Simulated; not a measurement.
The francium ion Fr76+, configuration [Ne] 3s1. Method: scalar-relativistic Kohn-Sham, r2SCAN, spin-polarised, spherical densities, finite nucleus; open shells are filled with parallel spins first (spin-orbit coupling, left out, can overturn this in heavy ions); meta-GGA in the generalised Kohn-Sham scheme; Fermi nuclear charge, rms radius 5.6951 fm; computed with a radial shooting solver on a logarithmic mesh with Libxc functionals.

Normalised radial functions P(r) = r R(r), r in bohr:

r,2p up
0.001362,0.0539
0.001676,0.0755
0.002081,0.1069
0.002562,0.1492
0.003179,0.2104
0.003946,0.2957
0.004858,0.4083
0.006029,0.5670
0.007483,0.7799
0.009213,1.0479
0.01143,1.4017
0.01419,1.8368
0.01747,2.3251
0.02169,2.8765
0.0267,3.3972
0.03314,3.8417
0.04113,4.0792
0.05063,4.0144
0.06284,3.5918
0.07799,2.8528
0.09603,1.9885
0.1192,1.1435
0.1479,0.5259
0.1821,0.1919
0.226,0.0480
0.2783,0.0085
0.3454,0.0008
0.4286,0.0000

2p up: eigenvalue -22785 eV, 0 radial nodes, <r> = 0.0562 bohr, 90 % of the charge inside 0.0915 bohr.

The calculation behind this took 0.1 s of wall time on one thread (processor not recorded).
